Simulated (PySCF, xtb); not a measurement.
Ga(H)2(F)(MeCN) (C2H5FGaN), SMILES CC#N.[F][GaH2] (of its parts, which are bonded in the computed structure), neutral, multiplicity 1.

GFN2-xTB (xtb 6.7.1) at its own geometry gives an orbital gap of 3.30 eV and a dipole moment of 7.59 D.

Geometry optimised at ωB97X-D3(BJ)/def2-SVP. The structure was generated by enumeration; whether it is a known compound was not checked.

Q: What does PBE/def2-TZVP (PySCF) give? (The exact figures need the calculation; the answer reports its results.)

A: gap 4.41 eV (levels -6.18 and -1.78 eV), dipole 7.93 D.
